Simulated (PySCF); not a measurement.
**How methods differ on the ionisation energy of Pu⁴⁹⁺**

Pu⁴⁹⁺ [Kr] 4d9 [4d3/2^4 4d5/2^5, M_J = 5/2] → Pu⁵⁰⁺ [Kr] 4d8 [4d3/2^4 4d5/2^4, M_J = 4], as a difference of total energies. All numbers are calculated (PySCF 2.14, the two-component X2C-1e Hamiltonian, in an uncontracted even-tempered set (16 s from 7.1 bohr⁻², ratio 2.8; 14 p from 9.3 bohr⁻², ratio 2.8; 9 d from 9.3 bohr⁻², ratio 2.8; 3 f from 40 bohr⁻², ratio 3)). Correlated levels: [Ar] 3d10 frozen; the 90 highest virtual spinors dropped. "Screened" scales the spin-orbit matrix elements by Boettger's factors to mimic the two-electron term; Breit and QED terms are absent.

```tsv
method	ionisation energy (eV)
GHF (spin-free)	2869.0
GMP2 (spin-free)	2869.5
GHF (screened spin-orbit)	2843.7
GMP2 (screened spin-orbit)	2844.2
```

Breit and QED terms and the two-electron picture change are absent.

The spin-free rows relax to the high-spin LS determinant and lack the spin-orbit shift.

The labels give the starting determinants; with spin-orbit coupling the two ends relaxed to ⟨J²⟩ = 8.75, ⟨L²⟩ = 6.26, ⟨S²⟩ = 1.01 and ⟨J²⟩ = 20.00, ⟨L²⟩ = 13.51, ⟨S²⟩ = 1.95.

For comparison: 2844 ± 4 eV (theoretical estimate listed by NIST; NIST Atomic Spectra Database, ionization energies).
